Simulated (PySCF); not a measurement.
Vertical ionisation energy: calculation against experiment

These are calculated values, ωB97X-D3(BJ)/ma-def2-TZVP in PySCF (grid level 2) at geometries from PBE0-D3(BJ)/def2-SVP. The prefix ma- adds one diffuse s and one diffuse p function on all atoms but H. ωB97X-D3(BJ) is ωB97X-V with D3(BJ) in place of VV10.

```
                                           molecule  computed / eV  measured / eV  difference
           2-methyl-1-buten-3-yne, C#CC(=C)C (C5H6)           9.14           9.30       -0.16
                     isopropylamine, CC(C)N (C3H9N)           9.48           9.31        0.17
                  2-bromopropene, C=C(C)Br (C3H5Br)           9.53           9.58       -0.05
                        methoxyethane, CCOC (C3H8O)           9.87           9.77        0.10
    trans-2,3-epoxybutane, C[C@@H]1O[C@H]1C (C4H8O)          10.13           9.98        0.15
                                        CCl (CH3Cl)          11.42          11.29        0.12
chloropentafluoroethane, FC(F)(F)C(F)(F)Cl (C2ClF5)          12.95          12.96       -0.01
```

Measured values: NIST Chemistry WebBook, evaluated or the median of agreeing entries (photoelectron band maxima). Mean signed difference 0.05 eV, mean absolute 0.11 eV, over these rows.

Question: What do calculation and experiment give for thioacetic acid, `CC(=O)S` (C2H4OS)?

Answer: Computed 10.18 eV, measured 10.06 eV.

Differences come from unrounded values, so a last digit can differ from that of the printed terms.

Timing: 8 timed runs behind this (inputs of 5 to 13 atoms) took 82 s to 20 min of wall time each (median 9.2 min), on one thread of various Arm Neoverse and Intel Xeon processors. The hosts were shared with other jobs, which can slow a run.
